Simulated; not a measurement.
Reactions of boron trifluoride, BF3.

Computed with an electronic-structure code on PBE0-D4/def2-TZVP structures; ΔE is electronic, products minus reactants. CBS: MP2 limit from def2 TZ/QZ plus the TZ coupled-cluster correction, frozen cores. This one scheme is used for every species. Functionals use def2-TZVPP. B3LYP here is the variant with VWN-RPA as its local correlation; programs differ in this. One conformer a species, not always the lowest.

| reaction | MP2/CBS(def2) (eV) | B3LYP-D4 (eV) |
| --- | --- | --- |
| `FB(F)F` + `C=N` → `C=NB(F)F` + H–F | 0.72 | 0.73 |
| `FB(F)F` + `N=C=O` → `O=C=NB(F)F` + H–F | 0.38 | 0.44 |
| `FB(F)F` + `FBF` → `FB(F)B(F)F` + H–F | 1.78 | 1.79 |
| `FB(F)F` + `C[SiH3]` → `C[SiH2]B(F)F` + H–F | 1.66 | 1.69 |
| `FB(F)F` + HCl → `FB(F)Cl` + H–F | 0.59 | 0.68 |
| `FB(F)F` + `CC(=O)O` → `CC(=O)OB(F)F` + H–F | 0.49 | 0.54 |
| `FB(F)F` + CH₃NH₂ → `CNB(F)F` + H–F | 0.12 | 0.17 |

(1) Give the CCSD(T)/CBS values in the same order. (An estimate is asked.)

Largest T1 diagnostic: 0.018, for `N=C=O`.

Results:

(1) The program gave: 0.76, 0.43, 1.74, 1.63, 0.64, 0.50, 0.15 eV.

Wall times of runs on species here (2 to 10 atoms): PBE0-D4/def2-TZVPP single point (16 runs), 0.15 to 3.8 s each; PBE0-D4/def2-TZVP vibrational analysis (15 runs), 1.2 s to 2.9 min each. They ran on 2 to 4 threads of various Arm Neoverse and Intel Xeon processors (where recorded). Some hosts were shared, so the times are rough. The program was a development build.
